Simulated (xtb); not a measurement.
Intended: Au$_{2}$ (SMILES [Au][Au]), singlet, geometry from GFN2-xTB (such geometries of metal compounds can be far from the true shape), atoms displaced at random by about 0.06 Å a coordinate, GFN2-xTB (xtb).

xtb was given this input:
```
$ xtb mol.xyz --gfn 2 --chrg 0 --uhf 0 --opt --iterations 3 --json

# file mol.xyz
2

Au    -0.05804959     0.03106513    -1.21302673
Au     0.04708609    -0.01030722     1.27904752
```

What the program printed (banner, timings and long lists left out):

```
          :  Broyden damping             0.4000000          :
          :  net charge                          0          :
          :  unpaired electrons                  0          :
          ...................................................

 iter      E             dE          RMSdq      gap      omega  full diag
   1     -7.7493418 -0.774934E+01  0.692E+00    3.54       0.0  T
   2     -7.7497160 -0.374210E-03  0.377E+00    3.46       1.0  T
   3     -7.7498414 -0.125373E-03  0.402E-01    3.36       1.0  T

   *** convergence criteria cannot be satisfied within 3 iterations ***

         #    Occupation            Energy/Eh            Energy/eV
      -------------------------------------------------------------
         1        2.0000           -0.3872762             -10.5383
       ...           ...                  ...                  ...
         5        2.0000           -0.3504011              -9.5349
         6        2.0000           -0.3485048              -9.4833
         7        2.0000           -0.3471707              -9.4470
         8        2.0000           -0.3471707              -9.4470
         9        2.0000           -0.3349699              -9.1150
        10        2.0000           -0.3349699              -9.1150
ERROR STOP

Error termination. Backtrace:
        11        2.0000           -0.3208742              -8.7314 (HOMO)
        12                         -0.1973134              -5.3692 (LUMO)
        13                          0.0094927               0.2583
        14                          0.0094927               0.2583
        15                          0.0503699               1.3706
        16                          0.0503699               1.3706
       ...                                ...                  ...
        18                          0.9049737              24.6256
      -------------------------------------------------------------
                  HL-Gap            0.1235609 Eh            3.3623 eV
             Fermi-level           -0.2590938 Eh           -7.0503 eV

########################################################################
[ERROR] Program stopped due to fatal error
-3- Single point calculation terminated
-2- xtb_calculator_singlepoint: Electronic structure method terminated
-1- scf: Self consistent charge iterator did not converge
########################################################################

abnormal termination of xtb
```

**Question.** Diagnose this run.

**Answer.** --iterations 3 is too few SCF cycles. The run doesn't converge: `-1- scf: Self consistent charge iterator did not converge`. Mend: leave the default.
```diff
-$ xtb mol.xyz --gfn 2 --chrg 0 --uhf 0 --opt --iterations 3 --json
+$ xtb mol.xyz --gfn 2 --chrg 0 --uhf 0 --opt --json
```
The mended run converges to -7.74608 Eh.
